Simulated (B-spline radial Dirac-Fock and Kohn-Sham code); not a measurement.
Binding energies of Fr²⁰⁺

System: Fr²⁰⁺, [Kr] 4d10 4f14 5s2 5p5; nuclear rms radius 5.6951 fm (A = 223).

Level of theory: relaxed Dirac-Fock hole states (ΔSCF) with Breit and QED corrections and a finite nucleus; a radial finite-basis atomic code. Electron correlation is not included. Energies are counted from the vacuum level. Subshells whose hole state is unreliable or did not converge are left out.

All terms are in eV, carry their sign (relaxation lowers the binding energy) and add up to the binding energy; ⟨r⟩ is the mean radius of the orbital in the initial state.

```tsv
subshell	−ε (Koopmans)	relaxation	Breit	self-energy	vacuum polarisation	binding energy	⟨r⟩ (bohr)
K (1s)	102297.1	-88.55	-395.64	-273.16	63.04	101602.8	0.015
L1 (2s)	19245.7	-49.04	-47.75	-43.03	9.48	19115.3	0.061
L2 (2p1/2)	18511.5	-54.36	-78.82	-2.65	0.88	18376.6	0.050
L3 (2p3/2)	15597.8	-49.37	-43.92	-3.79	-0.30	15500.4	0.060
M1 (3s)	5160.1	-23.80	-9.33	-10.09	2.19	5119.1	0.160
M2 (3p1/2)	4829.0	-25.17	-15.74	-0.86	0.22	4787.5	0.150
M3 (3p3/2)	4159.3	-22.50	-8.19	-0.98	-0.09	4127.5	0.168
M4 (3d3/2)	3629.8	-25.83	-7.01	0.67	-0.10	3597.5	0.145
M5 (3d5/2)	3491.3	-24.92	-4.63	0.31	-0.10	3462.0	0.150
N1 (4s)	1619.6	-6.66	-2.20	-2.63	0.57	1608.7	0.349
N2 (4p1/2)	1471.5	-6.74	-3.71	-0.17	0.05	1461.0	0.349
N4 (4d3/2)	1059.1	-5.74	-1.24	0.19	-0.03	1052.3	0.381
N5 (4d5/2)	1026.5	-5.37	-0.68	0.11	-0.03	1020.5	0.391
N6 (4f5/2)	714.0	-5.90	-0.10	0.16	-0.02	708.1	0.384
N7 (4f7/2)	705.9	-5.69	0.14	0.13	-0.02	700.5	0.389
O1 (5s)	647.9	-0.71	-0.60	-0.70	0.15	646.1	0.712
O2,3 (5p)	556.5	-0.60	-0.61	-0.04	0.00	555.2	0.791
```

For the deepest level, K (1s), the Breit terms make up -0.389 % of the binding energy, QED -0.207 % and orbital relaxation -0.087 %.

Spin-orbit splittings: 2p 2876.2 eV, 3p 659.9 eV, 3d 135.6 eV, 4d 31.79 eV, 4f 7.60 eV.

Going to the tabulated ground configuration of the next ion removes an electron from O2,3 (5p), computed at 555.2 eV. NIST lists 560 ± 30 eV as the ionisation energy of this species (theoretical), +4.79 eV from the computed value, within the stated uncertainty.
